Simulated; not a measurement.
Relaxation of a periodic cell of 24 atoms, SiH$_{6}$O (contents 3 SiH4 + 3 H2O, density as packed 0.76 g/cm³ with natural masses), to a largest force component of 0.3 eV/Å in at most 15 steps.

All numbers below come from DFT PBEsol, scalar-relativistic, plane waves, PAW. Settings: accuracy low, cutoff 420 eV, k mesh 1x1x1, fermi-dirac smearing 0.02 eV, no spin polarisation.

```xyz
24
Lattice="6.9062 0.0000 0.0000 0.0000 6.9062 0.0000 0.0000 0.0000 6.9062" Properties=species:S:1:pos:R:3:forces:R:3
Si 4.633 4.292 0.042 -0.04 -0.04 -0.57
H 3.898 3.863 1.256 -0.18 -0.11 0.37
H 6.079 4.402 0.353 -0.31 0.11 -0.15
H 4.435 3.293 -1.036 -0.17 -0.26 0.17
H 4.122 5.610 -0.406 -0.34 0.26 0.10
Si 0.611 6.535 6.741 0.01 0.51 -0.29
H -0.869 6.585 6.829 -0.17 0.22 -0.03
H 1.178 6.290 8.089 0.12 -0.17 0.37
H 1.015 5.439 5.828 0.08 -0.28 -0.11
H 1.118 7.826 6.218 0.18 0.08 0.05
Si 2.677 1.403 3.767 -0.21 -0.03 -0.12
H 2.246 0.030 4.127 0.08 -0.23 0.00
H 2.672 2.256 4.980 0.04 0.09 0.15
H 4.046 1.359 3.199 0.07 0.05 -0.09
H 1.742 1.966 2.763 0.34 0.07 -0.19
O 5.412 4.885 4.307 0.16 0.42 -0.17
H 5.184 4.373 3.517 -0.16 -0.16 -0.10
H 6.296 5.231 4.115 0.29 0.01 0.03
O 6.650 1.280 3.835 -0.05 -0.08 0.23
H 6.588 1.131 2.880 0.02 -0.12 -0.22
H 6.019 0.649 4.212 -0.27 0.05 0.09
O 0.520 3.317 1.329 0.21 -0.55 0.20
H 0.992 4.156 1.226 0.27 0.21 -0.03
H 0.279 3.297 2.267 0.04 -0.06 0.30
```

Task: Where does it end, and by what steps?

Result: It did not converge within its limit. Limits of this set-up: coarse k mesh, low accuracy level. After 14 steps the energy has fallen by 1.874 eV; O22 moved furthest, 1.50 Å.

```json
{"step": "0", "energy less start (eV)": "0.0000", "largest force component (eV/Å)": "0.574", "accepted": "yes"}
{"step": "1", "energy less start (eV)": "-0.3479", "largest force component (eV/Å)": "1.184", "accepted": "yes"}
{"step": "2", "energy less start (eV)": "-0.4329", "largest force component (eV/Å)": "2.075", "accepted": "yes"}
{"step": "3", "energy less start (eV)": "-0.5960", "largest force component (eV/Å)": "1.514", "accepted": "yes"}
{"step": "4", "energy less start (eV)": "-0.7473", "largest force component (eV/Å)": "0.919", "accepted": "yes"}
{"step": "5", "energy less start (eV)": "-0.8686", "largest force component (eV/Å)": "1.423", "accepted": "yes"}
{"step": "6", "energy less start (eV)": "-0.9553", "largest force component (eV/Å)": "1.643", "accepted": "yes"}
{"step": "7", "energy less start (eV)": "-1.0880", "largest force component (eV/Å)": "1.540", "accepted": "yes"}
{"step": "8", "energy less start (eV)": "-1.2543", "largest force component (eV/Å)": "0.723", "accepted": "yes"}
{"step": "9", "energy less start (eV)": "-1.3960", "largest force component (eV/Å)": "0.804", "accepted": "yes"}
{"step": "10", "energy less start (eV)": "-1.5246", "largest force component (eV/Å)": "0.703", "accepted": "yes"}
{"step": "11", "energy less start (eV)": "-1.6025", "largest force component (eV/Å)": "1.150", "accepted": "yes"}
{"step": "12", "energy less start (eV)": "-1.6923", "largest force component (eV/Å)": "0.950", "accepted": "yes"}
{"step": "13", "energy less start (eV)": "-1.7924", "largest force component (eV/Å)": "0.748", "accepted": "yes"}
{"step": "14", "energy less start (eV)": "-1.8743", "largest force component (eV/Å)": "0.860", "accepted": "yes"}
```

```xyz
24
Lattice="6.9062 0.0000 0.0000 0.0000 6.9062 0.0000 0.0000 0.0000 6.9062" Properties=species:S:1:pos:R:3
Si 4.214 4.681 -0.121
H 3.668 4.278 1.211
H 5.709 4.557 -0.108
H 3.647 3.801 -1.187
H 3.835 6.109 -0.388
Si 1.131 6.650 6.771
H -0.274 7.180 6.839
H 1.474 6.044 8.099
H 1.200 5.554 5.744
H 2.088 7.745 6.426
Si 2.759 0.954 2.947
H 2.131 -0.329 3.407
H 3.102 1.805 4.136
H 3.988 0.667 2.146
H 1.812 1.710 2.066
O 5.899 5.568 3.966
H 6.074 4.758 3.395
H 6.374 5.354 4.793
O 6.629 1.245 4.069
H 6.481 0.297 3.737
H 5.926 1.281 4.773
O -0.424 3.423 2.494
H 0.485 3.551 2.177
H -0.383 2.585 3.044
```

Time of the run: 25 s on 1 thread of Arm Neoverse V1, with other jobs on the host, peak memory 0.36 GiB.
